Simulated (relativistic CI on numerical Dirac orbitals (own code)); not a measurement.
## Hs⁹⁸⁺: computed level list

Calculated at this level of theory: Dirac-Coulomb-Breit CI, separate exchange-only KLI orbitals for each configuration, model QED (radiative potential, 1s self-energy scaled to tabulated hydrogen-like ionisation energies), unscaled Slater integrals (own radial code, finite nucleus).

Configurations in the expansion (outside the closed core 1s2): 2s²2p⁶, 2s²2p⁵3s, 2s²2p⁵3p, 2s²2p⁵3d, 2s2p⁶3s, 2s²2p⁵4s, 2s2p⁶3p, 2s²2p⁵4p, 2s²2p⁵4d, 2s²2p⁴3s², 2s2p⁶3d, 2s²2p⁵4f, 2s²2p⁴3s3p, 2s²2p⁴3s3d, 2s²2p⁴3p², 2s²2p⁴3p3d. Levels of other configurations are missing.

| No. | Configuration | Term | J | E (Ry) | % | Landé g | jj configuration (%) |
| --- | --- | --- | --- | --- | --- | --- | --- |
| 1 | 2s²2p⁶ | ¹S | 0 | 0.00 | 100 |  | closed (100) |
| 2 | 2s²2p⁵3s | ³P° | 2 | 1263.35 | 100 | 1.429 | 2p3/2^3 3s (100) |
| 3 | 2s²2p⁵3s | ¹P° | 1 | 1264.51 | 67 | 1.081 | 2p3/2^3 3s (100) |
| 4 | 2s²2p⁵3p | ³D | 2 | 1283.62 | 50 | 1.095 | 2p3/2^3 3p1/2 (100) |
| 5 | 2s²2p⁵3p | ³P | 1 | 1283.77 | 50 | 1.419 | 2p3/2^3 3p1/2 (100) |
| 6 | 2s²2p⁵3p | ³D | 3 | 1470.21 | 100 | 1.277 | 2p3/2^3 3p3/2 (100) |
| 7 | 2s²2p⁵3p | ¹P | 1 | 1470.38 | 56 | 1.274 | 2p3/2^3 3p3/2 (100) |
| 8 | 2s²2p⁵3p | ³P | 2 | 1472.00 | 67 | 1.277 | 2p3/2^3 3p3/2 (100) |
| 9 | 2s²2p⁵3p | ¹S | 0 | 1479.46 | 65 |  | 2p3/2^3 3p3/2 (100) |
| 10 | 2s²2p⁵3d | ³P° | 0 | 1489.36 | 100 |  | 2p3/2^3 3d3/2 (100) |
| 11 | 2s²2p⁵3d | ³F° | 3 | 1489.79 | 53 | 1.011 | 2p3/2^3 3d3/2 (100) |
| 12 | 2s²2p⁵3d | ³P° | 1 | 1490.31 | 58 | 1.042 | 2p3/2^3 3d3/2 (100) |
| 13 | 2s²2p⁵3d | ³D° | 2 | 1491.21 | 54 | 1.013 | 2p3/2^3 3d3/2 (100) |
| 14 | 2s²2p⁵3d | ³F° | 4 | 1525.36 | 100 | 1.201 | 2p3/2^3 3d5/2 (100) |
| 15 | 2s²2p⁵3d | ¹D° | 2 | 1526.45 | 47 | 1.174 | 2p3/2^3 3d5/2 (100) |
| 16 | 2s²2p⁵3d | ³D° | 3 | 1527.56 | 71 | 1.194 | 2p3/2^3 3d5/2 (100) |
| 17 | 2s²2p⁵3d | ¹P° | 1 | 1530.59 | 62 | 1.074 | 2p3/2^3 3d5/2 (100) |
| 18 | 2s²2p⁵4s | ³P° | 2 | 1904.34 | 100 | 1.435 | 2p3/2^3 4s (100) |
| 19 | 2s²2p⁵4s | ¹P° | 1 | 1904.71 | 67 | 1.075 | 2p3/2^3 4s (100) |
| 20 | 2s²2p⁵4p | ³D | 2 | 1912.44 | 50 | 1.101 | 2p3/2^3 4p1/2 (100) |
| 21 | 2s²2p⁵4p | ³P | 1 | 1912.50 | 50 | 1.412 | 2p3/2^3 4p1/2 (100) |
| 22 | 2s²2p⁵3s | ³P° | 0 | 1923.58 | 100 |  | 2p1/2 2p3/2^4 3s (100) |
| 23 | 2s²2p⁵3s | ³P° | 1 | 1923.70 | 67 | 1.246 | 2p1/2 2p3/2^4 3s (100) |
| 24 | 2s²2p⁵3p | ³D | 1 | 1942.31 | 74 | 0.578 | 2p1/2 2p3/2^4 3p1/2 (100) |
| 25 | 2s²2p⁵3p | ³P | 0 | 1950.18 | 65 |  | 2p1/2 2p3/2^4 3p1/2 (99) |
| 26 | 2s2p⁶3s | ³S | 1 | 1987.31 | 50 | 1.595 | 2s 3s (50) |
| 27 | 2s²2p⁵4p | ³D | 3 | 1988.68 | 100 | 1.285 | 2p3/2^3 4p3/2 (100) |
| 28 | 2s²2p⁵4p | ³P | 2 | 1989.37 | 67 | 1.285 | 2p3/2^3 4p3/2 (100) |
| 29 | 2s2p⁶3s | ³S | 1 | 1990.21 | 50 | 1.600 | 2p3/2^3 4p3/2 (50) |
| 30 | 2s²2p⁵4p | ¹S | 0 | 1990.76 | 49 |  | 2p3/2^3 4p3/2 (73) |

Energies count from the lowest computed level; ° marks odd parity. Filled j subshells are mostly left out of the jj labels.

The mean weight of the leading LS term, summed over parents, in these 30 levels is 70 %, and that of the leading jj configuration (from the same eigenvectors) 96 %, so jj coupling describes them better and the LS labels are nominal.

At this charge energies of transitions that change n are usually good to better than 1 %, and those within a shell (Δn = 0) to a few per cent.

LS names give the leading component of a level, which can be under half, so a name can repeat, a term be missing and a line seem to break the LS rules.

Run time: the calculation behind this took 0.77 s of wall time on one thread (processor not recorded).
